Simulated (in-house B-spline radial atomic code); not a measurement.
Configurations of Lr2+, with energies counted from [Rn] 5f14 7s1. Computed with an all-electron radial atomic-structure program (B-spline basis): Dirac-Hartree-Fock, average of configuration, Fermi nucleus of rms radius 5.94651 fm. Energies include first-order Breit, QED and recoil terms.

Occupations are held fixed; configurations that lie above the ionisation limit could autoionise.

```tsv
configuration	E - E(ref) (eV)	highest orbital	its <r> (bohr)
[Rn] 5f14 7d1	11.758	7d5/2	6.177
[Rn] 5f14 8g1	18.661	8g7/2	28.63
[Rn] 5f14 11f1	19.068	11f7/2	38.64
[Rn] 5f13 7s1 8p1	24.938	8p3/2	7.556
[Rn] 5f13 7s1 9d1	29.373	9d5/2	15.45
[Rn] 5f13 7s1 11d1	31.089	11d5/2	28.93
[Xe] 4f14 5d10 5f14 6s2 6p5 7s1 8d1	48.52	8d5/2	10.26
[Xe] 4f14 5d10 5f14 6s2 6p5 6g1 7s1	50.666	6g7/2	14.58
[Xe] 4f14 5d10 5f14 6s2 6p5 7s1 9f1	51.55	9f7/2	22.23
[Xe] 4f14 5d10 5f14 6s2 6p5 7s1 7g1	51.571	7g7/2	21.05
[Xe] 4f14 5d9 5f14 6s2 6p6 7s1 10p1	188.16	10p3/2	17.51
[Xe] 4f14 5d9 5f14 6s2 6p6 7s1 10g1	190.46	10g7/2	46.5
```

Problem. Order these further configurations by energy, lowest first.
A. [Rn] 5f14 10d1
B. [Xe] 4f14 5d9 5f14 6s2 6p6 7s1 11f1
C. [Rn] 5f13 7s1 10p1
D. [Rn] 5f13 7s1 9p1
E. [Xe] 4f14 5d9 5f14 6s2 6p6 7s1 7f1

Solution. A (17.908 eV), D (28.022 eV), C (29.631 eV), E (186.7 eV), B (190.16 eV).

Problem. How far above the reference does [Xe] 4f14 5d10 5f14 6s2 6p5 7s1 11g1 lie?

Solution. 53.064 eV; its least bound orbital is 11g7/2 with <r> = 56.97 bohr.

Problem. How far above the reference does [Xe] 4f14 5d10 5f14 6s2 6p5 7s1 11d1 lie?

Solution. 52.025 eV; its least bound orbital is 11d5/2 with <r> = 29.04 bohr.

Problem. How far above the reference does [Rn] 5f14 9p1 lie?

Solution. 15.59 eV; its least bound orbital is 9p3/2 with <r> = 12.36 bohr.

Problem. One of these lies 15.16 eV from the reference. Which?
A. [Rn] 5f14 8d1
B. [Xe] 4f14 5d9 5f14 6s2 6p6 7s1 9g1
C. [Rn] 5f14 7g1
D. [Rn] 5f14 7f1

Solution. A.

Cost: 26 timed runs behind this took 1.6 to 6.4 s of wall time each (median 3.3 s), on one thread (processor not recorded).
